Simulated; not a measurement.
Values are calculated unless marked as measured or tabulated.
The astatine anion At-, [Rn], held by a Watson sphere: a shell of charge +1 at radius R that stands for the Madelung well of a crystal (potential energy -1/R inside, -1/r outside, in hartree with lengths in bohr). Level of theory: scalar-relativistic Kohn-Sham, LDA (Slater exchange, Perdew-Wang correlation), spin-unpolarised, spherical densities, finite nucleus; Fermi nuclear charge, rms radius of each element as measured or else 0.836 A^(1/3) + 0.57 fm (a radial shooting solver on a logarithmic mesh with Libxc functionals). Response by self-consistent Sternheimer equations with the Hartree and adiabatic LDA kernel, the relativistic mass of each level held fixed and spin-orbit coupling left out. The sphere does not respond.

| R (bohr) | e(5d) (eV) | e(6s) (eV) | e(6p) (eV) | <r> 6p (bohr) | sum of <r^2> (bohr^2) | X-ray form factor at sin(theta)/lambda = 0.3 1/angstrom | alpha (bohr^3) |
|---|---|---|---|---|---|---|---|
| 3.6 | -38.409 | -18.725 | -6.503 | 2.738 | 88.83 | 63.675 | 55.38 |
| 3.92 | -38.150 | -18.410 | -6.204 | 2.764 | 89.99 | 63.683 | 59.46 |
| 4.41 | -37.765 | -17.967 | -5.764 | 2.795 | 91.44 | 63.690 | 65.51 |
| 5.23 | -37.166 | -17.317 | -5.102 | 2.829 | 93.18 | 63.695 | 74.52 |
| 5.27 | -37.138 | -17.288 | -5.073 | 2.830 | 93.24 | 63.695 | 74.92 |
| 5.49 | -36.990 | -17.133 | -4.914 | 2.836 | 93.58 | 63.696 | 77.02 |
| 5.81 | -36.785 | -16.920 | -4.696 | 2.843 | 94.00 | 63.696 | 79.83 |
| 6.63 | -36.313 | -16.437 | -4.205 | 2.856 | 94.77 | 63.697 | 85.76 |

Timing: 8 timed runs behind this took 0.21 to 0.23 s of wall time each (median 0.22 s), on one thread of Arm Neoverse V2. The hosts were shared, so the times are rough.
